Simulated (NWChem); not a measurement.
System: GaH3OF2; SMILES of its parts O.[GaH]([F])[F]

```xyz
7

Ga    -0.2901     0.0004    -0.3370
H     -0.7770     0.0012    -1.8108
F     -0.3092    -1.4607     0.6788
F     -0.3044     1.4616     0.6788
O      1.8216    -0.0031    -0.0976
H      1.8612    -0.7824     0.4927
H      1.8638     0.7760     0.4927
```
Atoms are numbered in this order, from 1.

Computed with NWChem. Pople sets run with spherical d functions. Structure relaxed at the B3LYP/6-31G* (spherical d) level. Vzz is the largest principal value of the second derivative of the potential at the nucleus (NWChem prints the opposite sign); η is the asymmetry. Non-relativistic.

```tsv
level	Vzz Ga1 (a.u.)	η Ga1	Vzz O5 (a.u.)	η O5
B3LYP/6-31G*	?	?	?	0.82
B3LYP/def2-SVP	1.585	0.81	-1.416	0.84
Hartree-Fock/def2-TZVP	2.276	0.78	-1.471	0.87
Hartree-Fock/def2-SVP	1.819	0.90	-1.477	0.88
```

Task: Some entries are withheld; supply them.

Result: 
- B3LYP/6-31G*, Vzz Ga1 (a.u.): 1.537
- B3LYP/6-31G*, η Ga1: 0.66
- B3LYP/6-31G*, Vzz O5 (a.u.): -1.367
